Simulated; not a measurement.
```yaml
crystal:
  periodic: [false, false, false]
  atoms:
    - {symbol: C, position_ang: [2.952078, 1.527899, -0.985485]}
    - {symbol: Si, position_ang: [2.383855, -0.149676, -0.269164]}
    - {symbol: C, position_ang: [2.683584, -1.454184, -1.632533]}
    - {symbol: C, position_ang: [3.106575, -0.575441, 1.395009]}
    - {symbol: C, position_ang: [2.017205, -0.667201, 2.262833]}
    - {symbol: C, position_ang: [0.694663, -0.437102, 1.746014]}
    - {symbol: C, position_ang: [0.591298, -0.128063, 0.366908]}
    - {symbol: C, position_ang: [-0.590728, 0.134660, -0.365471]}
    - {symbol: C, position_ang: [-0.694097, 0.443611, -1.744596]}
    - {symbol: C, position_ang: [-2.016985, 0.669767, -2.262271]}
    - {symbol: C, position_ang: [-3.106621, 0.575019, -1.395101]}
    - {symbol: Si, position_ang: [-2.383808, 0.150290, 0.269296]}
    - {symbol: C, position_ang: [-2.944623, -1.530882, 0.983089]}
    - {symbol: C, position_ang: [-2.691513, 1.451767, 1.633750]}
    - {symbol: H, position_ang: [4.026178, 1.508131, -1.270753]}
    - {symbol: H, position_ang: [2.810247, 2.326975, -0.230064]}
    - {symbol: H, position_ang: [2.357032, 1.797075, -1.883560]}
    - {symbol: H, position_ang: [3.754446, -1.500504, -1.926683]}
    - {symbol: H, position_ang: [2.082108, -1.225920, -2.537662]}
    - {symbol: H, position_ang: [2.382521, -2.456598, -1.266715]}
    - {symbol: H, position_ang: [4.139522, -0.740869, 1.736301]}
    - {symbol: H, position_ang: [2.140843, -0.911594, 3.337112]}
    - {symbol: H, position_ang: [-0.186971, -0.502801, 2.409213]}
    - {symbol: H, position_ang: [0.187775, 0.511988, -2.407209]}
    - {symbol: H, position_ang: [-2.140609, 0.914259, -3.336527]}
    - {symbol: H, position_ang: [-4.139698, 0.738962, -1.736718]}
    - {symbol: H, position_ang: [-2.800906, -2.327816, 0.225765]}
    - {symbol: H, position_ang: [-4.018245, -1.516193, 1.270373]}
    - {symbol: H, position_ang: [-2.346645, -1.799453, 1.879428]}
    - {symbol: H, position_ang: [-2.392101, 2.455636, 1.270573]}
    - {symbol: H, position_ang: [-3.763595, 1.494398, 1.924071]}
    - {symbol: H, position_ang: [-2.092804, 1.223861, 2.540769]}
basis:
  gaussian: {orbitals: def2-TZVP, initial_orbitals: start.molden}
total_charge: -1
magnetization: {spin_polarized: true, initial_magnetization: 1}
hamiltonian: {xc: pbe0, dispersion: d4}
scf: {omitted_lower_state_checks: [starts]}
output: {orbitals: {seedname: orbitals}}
```

The file start.molden holds the orbitals of an earlier run on this structure, at another level or in another basis.

```sh
$ dft run in.yaml --threads 4 --pin off --events-out ev --progress --plain --max-ram 6963MiB
```

Problem. Does this run fit into the memory that it is given?

Solution. No. It has 554 basis functions, and the program plans for 10 GiB where 7 GiB are given.

Time and hardware: the PBE0-D4/def2-TZVP single point behind this (32 atoms in its input) lasted 17 s of wall time on 4 threads of Arm Neoverse V1. The host was shared, and the program was a development build.
